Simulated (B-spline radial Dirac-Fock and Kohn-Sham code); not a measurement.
X-ray scattering factor of Pu⁵⁸⁺

System: plutonium as Pu⁵⁸⁺, configuration [Ar] 3d10 4s2 4p6.

Input of the calculation (task.json; shells as n, l, electrons):

```json
{"items": [{
  "Z": 94,
  "q": 58,
  "cfg": [[1, 0, 2], [2, 0, 2], [2, 1, 6], [3, 0, 2], [3, 1, 6], [3, 2, 10], [4, 0, 2], [4, 1, 6]],
  "A": 244,
  "rrms": 5.8948,
  "do": ["scatter"],
  "s": [0.0, 0.07, 0.09, 0.11, 0.14, 0.18, 0.22, 0.27, 0.34, 0.42, 0.52, 0.65, 0.81, 1.01, 1.25, 1.55, 1.93, 2.4, 2.99, 3.71, 4.61, 5.74, 7.13],
  "pz": [0, 0.1, 0.13, 0.18, 0.24, 0.33, 0.44, 0.59, 0.79, 1.1, 1.4, 1.9, 2.6, 3.5, 4.6, 6.2, 8.4, 11.0, 15.0, 20.0, 27.0],
  "hv_scatter": [1000, 5000, 10000, 20000, 100000, 200000, 500000, 1000000]
}]}
```

Command: `python xray_run.py task.json out`

Calculated with a radial B-spline solver, using Dirac-Fock densities. f₀ is the Fourier transform of the spherical electron density, S the Waller-Hartree incoherent function, and s = sin θ/λ.

```
s (Å⁻¹)      f₀       S
      0  36.000   0.000
   0.07  35.957   0.043
   0.09  35.929   0.071
   0.11  35.895   0.105
   0.14  35.830   0.170
   0.18  35.719   0.279
   0.22  35.582   0.414
   0.27  35.373   0.618
   0.34  35.016   0.962
   0.42  34.518   1.433
   0.52  33.773   2.118
   0.65  32.630   3.127
   0.81  31.014   4.481
   1.01  28.792   6.233
   1.25  26.037   8.296
   1.55  22.767  10.714
   1.93  19.235  13.442
    2.4  15.883  16.219
   2.99  12.773  18.935
   3.71   9.861  21.662
   4.61   7.276  24.509
   5.74   5.541  27.262
   7.13   4.583  29.610
```

f₀ starts at the number of electrons, 36, and has fallen to half at s ≈ 2.10 Å⁻¹. The sum of ⟨r²⟩ over the electrons is 1.185 bohr².
